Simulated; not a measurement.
Computed with an electronic-structure code.

`[CH3][Ga-]([CH3])([OH])[SeH2+]` at its PBE0-D4/def2-TZVP geometry, where that method's forces vanish. The species carries charge 0 and has multiplicity 1.

```tsv
atom	x (Å)	y (Å)	z (Å)
C1	-0.310	-1.611	1.381
Ga2	0.357	-0.429	-0.041
C3	1.332	1.279	0.157
O4	0.504	-1.272	-1.651
Se5	-2.206	0.522	-0.914
H6	0.526	-2.109	1.880
H7	-0.867	-1.059	2.142
H8	-0.957	-2.383	0.961
H9	0.886	1.903	0.934
H10	2.370	1.088	0.442
H11	1.342	1.847	-0.776
H12	1.045	-0.794	-2.281
H13	-2.424	1.783	-0.190
H14	-1.599	1.234	-2.044
```

(1) For each bond, give half the difference of the two atoms' forces along it (eV/Å; positive pushes the atoms apart) under PBE-D4, r2SCAN-D4, B3LYP-D4, ωB97M-V in def2-TZVPP. (Best estimate.)

## Answers

(1) The calculation gave: 
```
   bond  length (Å)  PBE-D4  r2SCAN-D4  B3LYP-D4  ωB97M-V
 C1–Ga2       1.966   -0.05      -0.02      0.07    -0.02
  C1–H6       1.093    0.11      -0.01     -0.07    -0.04
  C1–H7       1.092    0.11       0.01     -0.06    -0.04
  C1–H8       1.091    0.09      -0.01     -0.07    -0.04
 Ga2–C3       1.976   -0.09      -0.03      0.07    -0.02
 Ga2–O4       1.823    0.28       0.03      0.16     0.07
Ga2–Se5       2.870   -0.01      -0.01      0.07     0.10
  C3–H9       1.092    0.11       0.00     -0.06    -0.04
 C3–H10       1.094    0.10      -0.01     -0.07    -0.04
 C3–H11       1.092    0.10       0.00     -0.07    -0.04
 O4–H12       0.958    0.41       0.07     -0.02    -0.05
Se5–H13       1.470    0.28       0.00      0.03    -0.13
Se5–H14       1.466    0.27      -0.01      0.04    -0.11
```

B3LYP here is the variant with VWN-RPA as its local correlation; programs differ in this.

Wall times of runs on this molecule (14 atoms): PBE-D4/def2-TZVPP single point, 4.1 s; PBE0-D4/def2-TZVPP single point, 6.5 s; B3LYP-D4/def2-TZVPP single point, 9.5 s; B97M-V/def2-TZVPP single point, 15 s; PBE0-D4/def2-TZVP relaxation, 94 s; PBE0-D4/def2-TZVP vibrational analysis, 7 min. They ran on 4 threads of Arm Neoverse V2. The hosts were shared, so the times are rough. The program was a development build.
